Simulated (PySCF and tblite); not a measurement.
Values are calculated unless marked as measured or tabulated.
C₆H₅FO, numbered as in [OH:1][c:2]1[cH:3][cH:4][cH:5][cH:6][c:7]1[F:8].

Free energies: PBE0-D3(BJ)/def2-TZVP (IEF-PCM, chloroform) on PBE0-D3(BJ)/def2-SVP structures plus GFN2-xTB thermal terms, symmetry and mirror images included. Conformers within 3 kcal/mol (GFN2-xTB free energy) were kept, 8 at most. GIAO shieldings: PBE0/pcSseg-1 (IEF-PCM, chloroform). Shifts are against TMS (¹H), TMS (¹³C), CFCl3 (¹⁹F) at the same level. Programs: PySCF with density fitting and tblite.

Torsions listed: H1–O1–C2–C3.

```json
{"conformer": "1", "shape": "180°", "symmetry": "Cs", "E(GFN2) kcal/mol": "0.00", "E(DFT) kcal/mol": "0.00"}
{"conformer": "2", "shape": "0°", "symmetry": "Cs", "E(GFN2) kcal/mol": "2.45", "E(DFT) kcal/mol": "1.11"}
```

How much do the weights at 298.15 K and the averaged shift of F8 depend on how the conformers are weighted?


| weighting | 1 (%) | 2 (%) | δ (ppm) | rms dipole (D) |
| --- | --- | --- | --- | --- |
| DFT energy with thermal terms, symmetry and mirror images (full scheme) | 85 | 15 | -154.2 | 1.42 |
| DFT energy with symmetry and mirror images | 87 | 13 | -154.4 | 1.36 |
| bare DFT energy | 87 | 13 | -154.4 | 1.36 |
| GFN2-xTB energy with symmetry and mirror images | 98 | 2 | -155.9 | 0.89 |
| GFN2-xTB free energy | 98 | 2 | -155.9 | 0.91 |
| leading conformer alone | 100 | 0 | -156.1 | 0.81 |
| equal weights | 50 | 50 | -149.6 | 2.27 |

The largest departure from the full scheme, 4.6 ppm, comes with: equal weights.

Unscaled ¹⁹F shifts at such levels can be off by tens of ppm; differences between conformers or isomers are more reliable.

The run behind this (13 atoms in its input) took 3.4 min (wall time) on one thread of Arm Neoverse V1. The host was shared with other jobs, which can slow a run.
